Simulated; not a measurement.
Results of a calculation; reference values are marked as such.
Neutral lutetium, configuration [Xe] 4f14 5d1 6s2 (the NIST ground configuration).

Level of theory: scalar-relativistic Kohn-Sham, LDA (Slater exchange, Perdew-Wang correlation), spin-polarised, spherical densities, point nucleus; open shells are filled with parallel spins first (spin-orbit coupling, left out, can overturn this in heavy ions) (a radial shooting solver on a logarithmic mesh with Libxc functionals).

Energy parts (eV):
| part | energy |
|---|---|
| total | -396048.84 |
| kinetic | 432709.84 |
| electron-nucleus | -976257.20 |
| Hartree | 155426.00 |
| exchange-correlation | -7927.49 |

Orbitals (lengths in bohr, moments of r in powers of bohr; <r^-3> diverges for s and p1/2; r(max) is where P^2 peaks):
orbital	occ.	eigenvalue (eV)	r(max)	<r^-3>	<r>	<1/r>
1s down	1	-63191.43	0.01214	-	0.01933	82.17
1s up	1	-63191.43	0.01214	-	0.01933	82.17
2s up	1	-10757.77	0.06935	-	0.08188	19.17
2s down	1	-10757.75	0.06935	-	0.08188	19.17
2p up	3	-9467.478	0.05661	16850	0.07294	17.55
2p down	3	-9467.462	0.05661	16850	0.07294	17.55
3s up	1	-2437.340	0.1959	-	0.2128	7.085
3s down	1	-2437.340	0.1959	-	0.2128	7.085
3p up	3	-2050.209	0.1932	3695	0.2125	6.584
3p down	3	-2050.208	0.1932	3695	0.2125	6.584
3d up	5	-1584.681	0.1573	483.3	0.1925	6.235
3d down	5	-1584.673	0.1573	483.3	0.1925	6.235
4s up	1	-484.5107	0.4462	-	0.4782	3.002
4s down	1	-484.5046	0.4462	-	0.4782	3.002
4p up	3	-357.4202	0.4672	845.5	0.5081	2.735
4p down	3	-357.4136	0.4672	845.5	0.5081	2.735
4d up	5	-191.6646	0.4808	93.34	0.5478	2.421
4d down	5	-191.6528	0.4808	93.35	0.5477	2.421
5s up	1	-61.2573	1.042	-	1.172	1.135
5s down	1	-61.0313	1.041	-	1.170	1.137
5p up	3	-31.8984	1.196	106.5	1.398	0.9360
5p down	3	-31.5723	1.194	107.2	1.394	0.9388
4f up	7	-9.7921	0.4678	13.89	0.7261	1.826
4f down	7	-9.7261	0.4677	13.93	0.7233	1.829
6s up	1	-4.9652	3.010	-	3.582	0.3516
6s down	1	-4.5759	3.041	-	3.649	0.3451
5d up	1	-2.0950	1.859	3.140	2.840	0.4793
5d down	0	-1.6605	1.852	3.049	2.941	0.4697
6p up	0	-1.4812	4.240	5.585	5.211	0.2404
6p down	0	-1.2755	4.369	4.936	5.415	0.2310
7s up	0	-0.1236	9.639	-	12.93	0.1022
7s down	0	-0.0941	10.08	-	13.92	0.09587

The highest occupied level is 5d up at -2.095 eV. For comparison, the ionisation energy in NIST's Atomic Spectra Database is 5.426 eV (measured). In exact Kohn-Sham theory the highest level is minus the ionisation energy, but local and semilocal functionals leave it too shallow, through self-interaction and a potential that decays too fast; potentials with the right tail come closer. Summed over all electrons, <r^2> = 73.03 bohr^2, which gives a Langevin (diamagnetic) susceptibility term of -57.8 x 10^-6 cm^3/mol. Spin moment in Bohr magnetons: 1.

Run time: the calculation behind this took 0.42 s (wall time) on one thread (processor not recorded).
